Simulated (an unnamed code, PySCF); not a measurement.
Positional isomers: naphthalene chloro+silyl. Gas-phase values, no solvent. Strings in code marks are SMILES.

Quantity: electronic energy of isomers of C10H9ClSi relative to `[SiH3]c1cc2ccccc2cc1Cl`, in eV. The restricted reference of `[SiH3]c1c(Cl)ccc2ccccc12`, `[SiH3]c1cc(Cl)c2ccccc2c1`, `[SiH3]c1cc(Cl)cc2ccccc12`, `[SiH3]c1cc2ccccc2cc1Cl`, `[SiH3]c1ccc(Cl)c2ccccc12`, `[SiH3]c1ccc2c(Cl)cccc2c1`, `[SiH3]c1ccc2cc(Cl)ccc2c1`, `[SiH3]c1ccc2ccc(Cl)cc2c1`, `[SiH3]c1ccc2cccc(Cl)c2c1`, `[SiH3]c1ccc2ccccc2c1Cl`, `[SiH3]c1cccc2cc(Cl)ccc12`, `[SiH3]c1cccc2ccc(Cl)cc12` and `[SiH3]c1cccc2cccc(Cl)c12` is unstable towards unrestricted orbitals.

Level 1: frozen-core CCSD(T)/cc-pVDZ // PBE0-D4/def2-SVP (unnamed code)
Level 2: PBE-D3(BJ)/def2-TZVP // PBE0-D4/def2-SVP (PySCF)
Level 3: PBE0-D4/def2-TZVP // PBE0-D4/def2-SVP (PySCF)
Level 4: frozen-core MP2/cc-pVDZ // PBE0-D4/def2-SVP (unnamed code)

| species | level 2 | level 3 | level 4 |
|---|---|---|---|
| `[SiH3]c1cccc2cc(Cl)ccc12` | 0.050 | 0.051 | 0.054 |
| `[SiH3]c1ccc2ccc(Cl)cc2c1` | 0.050 | 0.052 | 0.050 |
| `[SiH3]c1cccc2ccc(Cl)cc12` | 0.049 | 0.049 | 0.053 |
| `[SiH3]c1ccc2ccccc2c1Cl` | 0.020 | 0.022 | 0.016 |
| `[SiH3]c1ccc2cccc(Cl)c2c1` | 0.062 | 0.065 | 0.055 |
| `[SiH3]c1ccc2c(Cl)cccc2c1` | 0.061 | 0.063 | 0.054 |
| `[SiH3]c1ccc2cc(Cl)ccc2c1` | 0.046 | 0.049 | 0.048 |
| `[SiH3]c1ccc(Cl)c2ccccc12` | 0.054 | 0.056 | 0.053 |
| `[SiH3]c1c(Cl)ccc2ccccc12` | 0.084 | 0.090 | 0.103 |
| `[SiH3]c1cccc2cccc(Cl)c12` | 0.181 | 0.187 | 0.204 |
| `[SiH3]c1cc(Cl)c2ccccc2c1` | 0.053 | 0.055 | 0.045 |
| `[SiH3]c1cc(Cl)cc2ccccc12` | 0.047 | 0.048 | 0.049 |

Question: What does level 1 give for each?

Answer: 
- `[SiH3]c1cccc2cc(Cl)ccc12`: 0.054
- `[SiH3]c1ccc2ccc(Cl)cc2c1`: 0.041
- `[SiH3]c1cccc2ccc(Cl)cc12`: 0.054
- `[SiH3]c1ccc2ccccc2c1Cl`: 0.030
- `[SiH3]c1ccc2cccc(Cl)c2c1`: 0.056
- `[SiH3]c1ccc2c(Cl)cccc2c1`: 0.055
- `[SiH3]c1ccc2cc(Cl)ccc2c1`: 0.039
- `[SiH3]c1ccc(Cl)c2ccccc12`: 0.066
- `[SiH3]c1c(Cl)ccc2ccccc12`: 0.112
- `[SiH3]c1cccc2cccc(Cl)c12`: 0.218
- `[SiH3]c1cc(Cl)c2ccccc2c1`: 0.047
- `[SiH3]c1cc(Cl)cc2ccccc12`: 0.049
